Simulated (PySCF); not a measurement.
A GIAO shielding run with PySCF 2.14 (density fitting, non-relativistic, gas phase) on `CC[C@@H](C#N)[Si@@H](N)NC`, C5H13N3Si:

```
$ OMP_NUM_THREADS=1 python probes_run.py task.json out

{"job": {"kind": "nmr", "xc": "PBE0", "basis": "pcSseg-1"}, "charge": 0, "multiplicity": 1}
C     -3.057036     0.714987     0.089343
C     -1.617550     0.439301    -0.332804
C     -0.796097    -0.168353     0.807687
C     -1.347913    -1.420433     1.206177
N     -1.751283    -2.454923     1.491354
Si     1.032944    -0.524297     0.355938
N      0.940650    -1.795024    -0.808769
N      1.720683     0.932945    -0.229797
C      3.129091     1.053489    -0.515985
H     -3.541461    -0.205514     0.409040
H     -3.084006     1.420927     0.918094
H     -3.624660     1.135184    -0.738397
H     -1.608477    -0.243290    -1.184887
H     -1.149044     1.374874    -0.645002
H     -0.826051     0.500030     1.671376
H      1.783541    -0.821427     1.583520
H      0.323624    -2.573072    -0.631516
H      1.777798    -2.117685    -1.267321
H      1.173353     1.520188    -0.840208
H      3.440930     2.096095    -0.435999
H      3.388304     0.688976    -1.515950
H      3.682248     0.466407     0.212473
```

Hardware: 1 thread of an Arm Neoverse N1, shared host. The job also computes population analyses, field gradients.

**Question.** How large is the calculation?

**Answer.** 78 electrons, 225 basis functions and 1174 auxiliary functions.

**Question.** How long does it take, and how much memory does it need?

**Answer.** 91 s of wall time, with 14 SCF cycles and 5 response iterations; peak memory 1.1 GiB. Times on a shared host scatter by some tens of per cent.
